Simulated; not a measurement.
Au(CO)(OMe) (C2H3AuO2). The state is a singlet with charge 0. Geometry r2SCAN-D4/def2-SVP; atoms count from 1.

| atom | x (Å) | y (Å) | z (Å) |
| --- | --- | --- | --- |
| Au1 | -0.396 | -0.656 | 1.046 |
| C2 | -0.772 | -2.299 | 1.848 |
| O3 | -0.980 | -3.345 | 2.263 |
| O4 | -0.019 | 1.059 | 0.242 |
| C5 | 0.442 | 1.253 | -1.067 |
| H6 | 1.439 | 0.803 | -1.246 |
| H7 | 0.534 | 2.339 | -1.249 |
| H8 | -0.247 | 0.848 | -1.836 |

In the def2 sets Au takes a core potential; there is no spin–orbit coupling.

Estimate the Mulliken populations from the PBE0/def2-TZVP orbitals of the program.


```csv
atom,charge (e),d electrons
Au1,0.37,9.26
C2,0.07,–
O3,-0.05,–
O4,-0.55,–
C5,-0.17,–
H6,0.10,–
H7,0.12,–
H8,0.10,–
```
Mulliken values and Mayer orders depend strongly on the basis.

And the Mayer bond orders between bonded heavy atoms (over 0.3)?

Au1–C2 1.26 (1.87 Å); Au1–O4 0.75 (1.93 Å); C2–O3 2.35 (1.14 Å); O4–C5 1.00 (1.40 Å).
